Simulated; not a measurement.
Fm IV, 97 electrons, occupied as [Xe] 4f14 5d10 5f11 6s1 6p6 6d1 (not the ground configuration). Method: scalar-relativistic Kohn-Sham, SCAN, spin-unpolarised, spherical densities, finite nucleus; meta-GGA in the generalised Kohn-Sham scheme; Fermi nuclear charge, rms radius 5.89 fm (estimated from 0.836 A^(1/3) + 0.57 fm); computed with a radial shooting solver on a logarithmic mesh with Libxc functionals.

X-ray form factor f0, the Fourier transform of the density (f0(0) = 97):

sin(theta)/lambda (1/angstrom),f0 (electrons)
0.05,96.079
0.1,93.492
0.15,89.683
0.2,85.179
0.25,80.444
0.3,75.801
0.4,67.428
0.5,60.481
0.6,54.729
0.8,45.754
1,39.129
1.25,32.893
1.5,27.899
2,20.258

Run time: the calculation behind this took 0.2 s (wall time) on one thread (processor not recorded).
